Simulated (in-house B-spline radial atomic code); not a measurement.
Radial electron density of Pa2+, [Rn] 5f2 6d1. Level of theory: Dirac-Hartree-Fock, average of configuration, Fermi nucleus of rms radius 5.69952 fm; calculated with an all-electron radial atomic-structure program (B-spline basis).

Columns: r (bohr), 4πr²n(r) (electrons per bohr), bar.

```
0.000347    4.824 #
0.000436     6.76 ##
0.000548    9.405 ##
0.000689    12.99 ###
0.000866    17.79 ####
 0.00109    24.18 ######
 0.00137    32.41 ########
 0.00172    42.81 ###########
 0.00216     55.6 ##############
 0.00271    70.67 ##################
 0.00341    87.78 ######################
 0.00429    105.5 ##########################
 0.00539    121.8 ###############################
 0.00677    134.2 ##################################
 0.00851    140.1 ###################################
  0.0107    138.2 ###################################
  0.0134    130.8 #################################
  0.0169    123.7 ###############################
  0.0212    125.5 ###############################
  0.0267      141 ###################################
  0.0335    163.2 #########################################
  0.0421    175.7 ############################################
  0.0529    165.9 ##########################################
  0.0665    145.7 ####################################
  0.0836    144.3 ####################################
   0.105    164.3 #########################################
   0.132    165.7 #########################################
   0.166    129.4 ################################
   0.208    103.5 ##########################
   0.262    116.3 #############################
   0.329    117.4 #############################
   0.414    79.72 ####################
    0.52    46.79 ############
   0.653       38 ##########
   0.821       31 ########
    1.03    19.62 #####
     1.3    12.21 ###
    1.63    8.736 ##
    2.05    5.357 #
    2.57    2.437 #
    3.23   0.8279 
    4.07     0.23 
    5.11  0.05344 
    6.42 0.008177 
    8.07 0.0006326 
    10.1 2.105e-05
```

On this grid the curve has 4 maxima, near 0.00851, 0.0421, 0.132, 0.329 bohr.

The 5f7/2 radial function P(r) = rR(r), positive near the nucleus, with its small component Q(r) (sign convention: Q ≈ (P' + κP/r)/2c):

```tsv
r (bohr)	P	Q
0.0212	0.00132	-0.0001025
0.0335	0.006237	-0.000469
0.0529	0.02578	-0.001855
0.0836	0.08799	-0.00599
0.132	0.226	-0.0144
0.208	0.3821	-0.02305
0.329	0.3066	-0.0205
0.52	-0.1792	-0.004501
0.821	-0.7288	0.009313
1.3	-0.83	0.01026
2.05	-0.5413	0.00524
3.23	-0.2217	0.001641
5.11	-0.04665	0.0002806
8.07	-0.003118	1.651e-05
```

A run of the calculation behind this took 2.6 s (wall time) on one thread (processor not recorded).
